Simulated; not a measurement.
A single point on C$_{2}$H$_{8}$InNS, SMILES `C[CH2][In]([NH2])[SH]`.

```yaml
crystal:
  periodic: [false, false, false]
  atoms:
    - {symbol: C, position_ang: [0.273455, -2.045834, -0.840207]}
    - {symbol: C, position_ang: [-0.103014, -0.616161, -1.202061]}
    - {symbol: In, position_ang: [-0.057628, 0.728854, 0.475681]}
    - {symbol: N, position_ang: [-0.647991, 2.658760, 0.530957]}
    - {symbol: S, position_ang: [0.579303, -0.140635, 2.624231]}
    - {symbol: H, position_ang: [-0.401582, -2.467975, -0.091782]}
    - {symbol: H, position_ang: [1.284328, -2.109672, -0.429953]}
    - {symbol: H, position_ang: [0.236870, -2.700284, -1.717181]}
    - {symbol: H, position_ang: [-1.110806, -0.564673, -1.623113]}
    - {symbol: H, position_ang: [0.569688, -0.208907, -1.961611]}
    - {symbol: H, position_ang: [-0.658809, 3.198763, -0.321061]}
    - {symbol: H, position_ang: [-0.346403, 3.241027, 1.297455]}
    - {symbol: H, position_ang: [0.382590, 1.026747, 3.258676]}
basis:
  gaussian: {orbitals: def2-QZVPP}
correlation: {method: mp2}
```

```sh
$ dft run in.yaml --threads 2 --pin off --events-out ev --progress --plain --max-ram 22528MiB --backend cuda --devices 0, --max-vram 18GiB
```

It prints (some lines left out):

```
Functional definition: HF
3373 factors; integrals over basis functions are off by at most 8.0e-4 eV
mean field evaluation 1: about -19632.6255 eV, gradient 5.0e1 eV
mean field evaluation 2: about -19632.7631 eV, gradient 5.0e1 eV
mean field evaluation 4: about -19638.5780 eV, gradient 4.6e0 eV
mean field evaluation 8: about -19638.6658 eV, gradient 4.1e-1 eV
mean field -19638.66674792 eV, -721.7076914197 hartree, gradient 2.7e-6 eV, S^2 0.000000; 0 other end points of the search recorded, 0 dependent functions left out
12 core orbitals not correlated: weight in the atoms' cores, before any rotation towards them, 1.000 or more for the frozen orbitals, at most 0.000 for the correlated occupied ones
reference -19638.66674792 eV, -721.7076914197 hartree; 20, 20 occupied and 531, 531 virtual orbitals, 3373 factors
second order -35.00637466 eV of doubles, -0.00000000 eV of singles
Total energy: -19673.67312258 eV, -722.9941519602 hartree
```

It took 7 s on 2 threads of an AMD EPYC 7R13 on a shared host and a share of an NVIDIA H100 80 GB, with 1.1 GiB of host memory at the peak.
